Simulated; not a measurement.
Values are calculated unless marked as measured or tabulated.
Task: Neutral oganesson, [Rn] 5f14 6d10 7s2 7p6. Level of theory: non-relativistic Kohn-Sham, exchange-only PBE, spin-polarised, spherical densities, point nucleus (a radial shooting solver on a logarithmic mesh with Libxc functionals). Every spin shell is full or empty, so the densities are truly spherical. Functionals are evaluated on that one density, not self-consistently. Rank these exchange functionals by their error against the exact value of the orbitals, and give that value: LDA, PBE, PBEsol, revPBE, PW91, PW86, OPTX, WC, B86b, G96, EV93, r2SCAN, MS2, MVS.

Result: Exact: -645.688 hartree. From best to worst, with 100 (|E| - |E exact|)/|E exact| (equal figures are ties): PW91 0.00, MVS -0.02, B86b -0.07, revPBE -0.30, r2SCAN -0.30, PBE -0.36, G96 +0.45, PW86 -0.54, WC -0.56, EV93 -0.63, MS2 -0.72, PBEsol -1.57, OPTX +2.29, LDA -3.22.

The run behind this took 0.47 s of wall time on one thread (processor not recorded).
